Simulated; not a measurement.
Question: These are the eigenvalues of the occupied orbitals of an atom or ion with whole-number occupations (hartree). Method: scalar-relativistic Kohn-Sham, exchange-only B88, spin-unpolarised, spherical densities, point nucleus; computed with a radial shooting solver on a logarithmic mesh with Libxc functionals.

| orbital | eigenvalue |
|---|---|
| 1s | -3526.986 |
| 2s | -640.0371 |
| 2p | -544.2769 |
| 3s | -156.7208 |
| 3p | -129.5654 |
| 3d | -103.1902 |
| 4s | -37.46555 |
| 4p | -28.57475 |
| 4d | -18.69351 |
| 4f | -7.88125 |
| 5s | -7.54032 |
| 5p | -4.94541 |
| 5d | -2.03706 |
| 6s | -1.06374 |
| 6p | -0.49540 |
| 6d | -0.02671 |

Which element is it, and in what charge state? The configuration may be excited.

Answer: Z = 85, astatine, charge 0: At in [Xe] 4f14 5d8 6s2 6p5 6d2. The list shows which subshells hold electrons but not how many an open one holds; the 1s level, -3527 hartree, gives Z - s = 84.0 by -(Z - s)^2/2, which with screening and relativity narrows Z to a few neighbours, and the depths of the outer levels then fix element, charge and occupations together.

Cost: the run behind this took 0.13 s on one thread (processor not recorded).
